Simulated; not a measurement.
Values are calculated unless marked as measured or tabulated.
Rf0.5+, 103.5 electrons, occupied as [Xe] 4f(5/2: 6, 7/2: 7.5) 5d10 5f14 6s2 6p6 6d2 7s2 (fractional occupations, a model configuration). Code: a radial shooting solver on a logarithmic mesh with Libxc functionals. Model: Dirac Kohn-Sham, LDA (Slater exchange, Perdew-Wang correlation), spin-unpolarised, spherical densities, finite nucleus; open shells fill j = l - 1/2 first; Fermi nuclear charge, rms radius 5.95 fm (estimated from 0.836 A^(1/3) + 0.57 fm).

Spin-orbit splittings of the eigenvalues, e(l+1/2) - e(l-1/2), with zeta = 2 splitting/(2l+1) and mean radii in bohr:

| shell | occ. | splitting (eV) | zeta (eV) | <r> j=l-1/2 | <r> j=l+1/2 |
|---|---|---|---|---|---|
| 2p | 6 | 7184 | 4789 | 0.03663 | 0.04864 |
| 3p | 6 | 1707 | 1138 | 0.1130 | 0.1345 |
| 3d | 10 | 317.4 | 126.9 | 0.1151 | 0.1211 |
| 4p | 6 | 473.4 | 315.6 | 0.2573 | 0.2974 |
| 4d | 10 | 82.08 | 32.83 | 0.2899 | 0.3010 |
| 4f | 13.5 | 23.40 | 6.685 | 0.2816 | 0.2869 |
| 5p | 6 | 128.6 | 85.72 | 0.5364 | 0.6195 |
| 5d | 10 | 18.87 | 7.548 | 0.6686 | 0.6961 |
| 5f | 14 | 3.137 | 0.8964 | 0.9082 | 0.9363 |
| 6p | 6 | 21.07 | 14.05 | 1.248 | 1.521 |
| 6d | 2 | 1.090 | 0.4360 | 2.395 | 2.606 |

Timing: the run behind this took 0.23 s of wall time on one thread (processor not recorded).
